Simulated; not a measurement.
## Nudged elastic band run: CdH3NS

Input file:

```yaml
crystal:
  periodic: [false, false, false]
  atoms:
    - { symbol: "N", position_ang: [-0.994566, -0.256546, -1.356093] }
    - { symbol: Cd, position_ang: [-0.005757, 0.341577, 0.282108] }
    - { symbol: S, position_ang: [1.009037, 1.223614, 2.191935] }
    - { symbol: H, position_ang: [-1.479039, -1.145102, -1.241791] }
    - { symbol: H, position_ang: [-0.403213, -0.356518, -2.179323] }
    - { symbol: H, position_ang: [1.873548, 0.192974, 2.303165] }
basis:
  gaussian: { orbitals: def2-SVP }
hamiltonian:
  xc: r2scanh
neb:
  order_check: false
  images: 5
  f_tol: 0.2
  max_iterations: 43
  initial_path: idpp
  final_atoms:
    - { symbol: "N", position_ang: [-0.6686228, -0.67829412, -1.33739282] }
    - { symbol: Cd, position_ang: [0.0354136, 0.27990088, 0.27737601] }
    - { symbol: S, position_ang: [0.98377044, 1.24637212, 2.18067582] }
    - { symbol: H, position_ang: [-1.64992118, -0.94140755, -1.26572309] }
    - { symbol: H, position_ang: [-0.57466842, -0.15161032, -2.20391143] }
    - { symbol: H, position_ang: [1.87403837, 0.24503799, 2.34897651] }
```

Command:

```bash
$ dft run input.yaml --threads 1 --pin off --max-ram 2048MiB --backend cpu --events-out ev --progress --plain --runs-dir out
```

Output, in part (warnings, iteration lines, the closing report on the highest movable image, with atoms numbered from 0):

```
NEB end point (image 0): max|allowed force component| = 7.702e-3 eV/Å (the criterion of neb.relax_end_points is 4.000e-2)
NEB end point (image 6): max|allowed force component| = 6.834e-3 eV/Å (the criterion of neb.relax_end_points is 4.000e-2)
NEB iter   1: max|band force component| = 1.425e0 eV/Å  barrier→ = 0.0848 eV  barrier← = 0.0818 eV  Δτ_max = 0.0401 Å  (189 SCF iters)
NEB iter   2: max|band force component| = 5.357e-1 eV/Å  barrier→ = 0.0543 eV  barrier← = 0.0513 eV  Δτ_max = 0.0476 Å  (156 SCF iters)
NEB iter   3: max|band force component| = 8.460e-2 eV/Å  barrier→ = 0.0545 eV  barrier← = 0.0515 eV  CI = image 3  Δτ_max = 0.0000 Å  (293 SCF iters)
Total energy: -16933.82759687 eV, -622.3066860245 hartree
Atom 0 at    -0.721619    -0.572590    -1.307638 Å, force    -0.002123     0.009622    -0.000330 eV/Å
Atom 1 at    -0.001364     0.343209     0.287984 Å, force    -0.044855     0.009062    -0.043704 eV/Å
Atom 2 at     0.831286     1.440409     2.165679 Å, force     0.001564    -0.043105    -0.035036 eV/Å
Atom 3 at    -1.475578    -1.246374    -1.288916 Å, force     0.000070    -0.004755     0.025967 eV/Å
Atom 4 at    -0.377735    -0.437506    -2.249168 Å, force     0.021268     0.011813     0.010650 eV/Å
Atom 5 at     1.745020     0.472851     2.392061 Å, force     0.024077     0.017363     0.042453 eV/Å
Dipole moment:    -0.015942    -0.317169    -0.286072 e Å
```

The run converged. The threshold of 0.2 eV/Å is loose, so the images may lie well off the minimum-energy path. Another band between the same ends (5 images) ends at a top of the same energy, where a vibrational analysis finds 1 clearly imaginary mode.

Final band (atoms are numbered from 1 in the order of the input):

```json
{"image": "0", "path coordinate (Å)": "0.00", "energy (eV)": "0.000", "height of N1 over the plane of its neighbours (Å)": "-0.37"}
{"image": "1", "path coordinate (Å)": "0.12", "energy (eV)": "0.013", "height of N1 over the plane of its neighbours (Å)": "-0.28"}
{"image": "2", "path coordinate (Å)": "0.25", "energy (eV)": "0.040", "height of N1 over the plane of its neighbours (Å)": "-0.15"}
{"image": "3", "path coordinate (Å)": "0.37", "energy (eV)": "0.055", "height of N1 over the plane of its neighbours (Å)": "0.00"}
{"image": "4", "path coordinate (Å)": "0.50", "energy (eV)": "0.042", "height of N1 over the plane of its neighbours (Å)": "0.14"}
{"image": "5", "path coordinate (Å)": "0.62", "energy (eV)": "0.015", "height of N1 over the plane of its neighbours (Å)": "0.27"}
{"image": "6", "path coordinate (Å)": "0.75", "energy (eV)": "0.003", "height of N1 over the plane of its neighbours (Å)": "0.37"}
```

The run took 110 s on 1 CPU thread of a shared host.
